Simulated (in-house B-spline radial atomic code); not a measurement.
Orbital energies and mean radii along the 57-electron series, configuration [Kr] 4d10 4f11. The effective charge is n√(-2ε), a non-relativistic measure. Computed with a B-spline radial code for spherical atoms: Dirac-Hartree-Fock, average of the configuration, finite nuclei.

For ions that NIST doesn't list, the configuration is carried over from the isoelectronic series.

```tsv
ion	Z	energy of 4p3/2 (Eh)	mean radius of 4p3/2 (bohr)	energy of 4f7/2 (Eh)	mean radius of 4f7/2 (bohr)	energy of 4f5/2 (Eh)	mean radius of 4f5/2 (bohr)	effective charge of 4p3/2
Rf47+	104	-124.07	0.28687	-92.158	0.26753	-93.146	0.26314	63.01
Db48+	105	-128.28	0.28293	-95.685	0.26345	-96.729	0.25905	64.07
Sg49+	106	-132.57	0.27909	-99.273	0.2595	-100.38	0.25508	65.131
Bh50+	107	-136.92	0.27535	-102.92	0.25567	-104.09	0.25123	66.193
Hs51+	108	?	?	?	?	?	?	?
Mt52+	109	-145.85	0.26812	-110.41	0.24836	-111.7	0.24388	68.317
Ds53+	110	-150.43	0.26464	-114.25	0.24486	-115.61	0.24037	69.38
Rg54+	111	-155.07	0.26123	-118.14	0.24147	-119.58	0.23695	70.444
Cn55+	112	-159.79	0.25791	-122.1	0.23817	-123.61	0.23363	71.508
Fl57+	114	?	?	?	?	?	?	?
Mc58+	115	-174.4	0.24837	-134.35	0.22882	-136.09	0.22421	74.704
Lv59+	116	-179.41	0.24533	-138.55	0.22586	-140.38	0.22124	75.77
Ts60+	117	?	?	?	?	?	?	?
Og61+	118	-189.66	0.23944	-147.14	0.22019	-149.16	0.21552	77.905
```

Task: Fill in the row of Hs51+.

Result: energy of 4p3/2 (Eh): -141.35; mean radius of 4p3/2 (bohr): 0.27169; energy of 4f7/2 (Eh): -106.64; mean radius of 4f7/2 (bohr): 0.25196; energy of 4f5/2 (Eh): -107.86; mean radius of 4f5/2 (bohr): 0.2475; effective charge of 4p3/2: 67.255.

Task: Fill in the row of Fl57+.

Result: energy of 4p3/2 (Eh): -169.45; mean radius of 4p3/2 (bohr): 0.25148; energy of 4f7/2 (Eh): -130.2; mean radius of 4f7/2 (bohr): 0.23185; energy of 4f5/2 (Eh): -131.87; mean radius of 4f5/2 (bohr): 0.22727; effective charge of 4p3/2: 73.638.

Task: Fill in the row of Ts60+.

Result: energy of 4p3/2 (Eh): -184.5; mean radius of 4p3/2 (bohr): 0.24235; energy of 4f7/2 (Eh): -142.82; mean radius of 4f7/2 (bohr): 0.22299; energy of 4f5/2 (Eh): -144.74; mean radius of 4f5/2 (bohr): 0.21834; effective charge of 4p3/2: 76.837.

Task: How does the screening of 4p3/2 change?

Result: Z less the effective charge goes from 40.99 at Z = 104 to 40.09 at Z = 118.

Cost: 14 timed runs behind this needed 0.54 to 1.3 s of wall time each (median 0.8 s), on one thread (processor not recorded).
